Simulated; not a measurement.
Values are calculated unless marked as measured or tabulated.
Th29+, configuration [Kr] 4d10 4f14 5s1. Level of theory: scalar-relativistic Kohn-Sham, PBE, spin-polarised, spherical densities, finite nucleus; open shells are filled with parallel spins first (spin-orbit coupling, left out, can overturn this in heavy ions); Fermi nuclear charge, rms radius 5.7848 fm (a radial shooting solver on a logarithmic mesh with Libxc functionals).

Unscreened Slater integrals over Kohn-Sham orbitals (cm^-1). They are taken over the spin-up orbitals. Empty in this configuration: 5p.

| integral | value |
|---|---|
| F0(5s,5s) | 308990 |
| F0(5s,4f) | 369530 |
| G3(5s,4f) | 44034 |
| F0(5s,4d) | 368140 |
| G2(5s,4d) | 44158 |
| F0(5s,4p) | 370350 |
| G1(5s,4p) | 36288 |
| F0(5s,5p) | 296720 |
| G1(5s,5p) | 198790 |
| F0(4f,4f) | 560900 |
| F2(4f,4f) | 291600 |
| F4(4f,4f) | 188850 |
| F6(4f,4f) | 137690 |
| F0(4f,4d) | 547730 |
| F2(4f,4d) | 273590 |
| F4(4f,4d) | 177670 |
| G1(4f,4d) | 297970 |
| G3(4f,4d) | 199200 |
| G5(4f,4d) | 144440 |
| F0(4f,4p) | 556030 |
| F2(4f,4p) | 281880 |
| G2(4f,4p) | 235510 |
| G4(4f,4p) | 168930 |
| F0(4f,5p) | 348180 |
| F2(4f,5p) | 117330 |
| G2(4f,5p) | 36589 |
| G4(4f,5p) | 34316 |
| F0(4d,4d) | 542900 |
| F2(4d,4d) | 277350 |
| F4(4d,4d) | 187530 |
| F0(4d,4p) | 550250 |
| F2(4d,4p) | 283010 |
| G1(4d,4p) | 356230 |
| G3(4d,4p) | 225900 |
| F0(4d,5p) | 346960 |
| F2(4d,5p) | 119630 |
| G1(4d,5p) | 34104 |
| G3(4d,5p) | 34937 |
| F0(4p,4p) | 559000 |
| F2(4p,4p) | 292070 |
| F0(4p,5p) | 348940 |
| F2(4p,5p) | 117230 |
| G0(4p,5p) | 25337 |
| G2(4p,5p) | 33161 |
| F0(5p,5p) | 286360 |
| F2(5p,5p) | 154190 |

Timing: the run behind this took 0.24 s on one thread (processor not recorded).
